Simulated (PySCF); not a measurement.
# Removing the step error of a finite difference

System: C4H11AlFN, singlet, at a GFN2-xTB geometry (such geometries of metal compounds can be far from the true shape), atoms displaced at random by about 0.03 Å a coordinate. Level: HF/STO-3G, gradient (PySCF). Sums are taken with unrounded values, so a last digit can differ.

Central differences of the energy along x of atom 5 gave a gradient component of 0.003477 Eh/bohr at step 0.05 and 0.003638 Eh/bohr at step 0.2 (atomic units).

Q: Extrapolate to zero step.

A: The leading error of a symmetric difference goes as h², so A(h) = A0 + c h². Then c = (0.003638 - (0.003477))/(0.2² - 0.05²) = 0.00428 (atomic units) and A0 = 0.003477 - c × 0.05² = 0.003467 Eh/bohr. The analytic value from the same program and level is 0.003466 Eh/bohr: the smaller step missed it by 0.000011, the extrapolation by 0.000000.
